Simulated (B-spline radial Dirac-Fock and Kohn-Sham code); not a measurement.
**Neutral meitnerium: differential elastic cross section for electrons at 41.3 keV**

The computed values come from a radial atomic solver: relativistic (Dirac) partial waves in the static field of the Dirac-Fock atom with Furness-McCarthy exchange, without polarisation or absorption potentials.

```
θ (°)  dσ/dΩ (Å²/sr)  Sherman function
    5           2.52             0.000
   10          0.306             0.003
   15         0.0866             0.003
   20         0.0358            -0.004
   25         0.0184            -0.017
   30         0.0106            -0.030
   35        0.00649            -0.033
   40        0.00418            -0.020
   45        0.00281             0.014
   50        0.00195             0.069
   55        0.00140             0.140
   60        0.00104             0.213
   65       0.000791             0.274
   70       0.000624             0.306
   75       0.000509             0.293
   80       0.000430             0.229
   85       0.000377             0.116
   90       0.000342            -0.031
   95       0.000322            -0.191
  100       0.000312            -0.342
  105       0.000310            -0.466
  110       0.000315            -0.556
  115       0.000324            -0.610
  120       0.000337            -0.630
  125       0.000352            -0.624
  130       0.000369            -0.598
  135       0.000386            -0.557
  140       0.000403            -0.506
  145       0.000420            -0.449
  150       0.000435            -0.388
  155       0.000449            -0.324
  160       0.000460            -0.260
  165       0.000469            -0.195
  170       0.000476            -0.130
  175       0.000480            -0.065
```

The total elastic cross section is 0.517 Å², the first transport cross section 0.00903 Å² and the second, weighted with (3/2) sin²θ, 0.0164 Å². The mean deflection is ⟨1 − cos θ⟩ = 0.0175, and 0.44 % of the collisions scatter beyond 90°.

On this grid of angles the cross section has a minimum near 105°.

Phase shifts modulo π (rad) for κ = −1 to −5: 0.502, -1.379, 0.745, 0.062, -0.429.
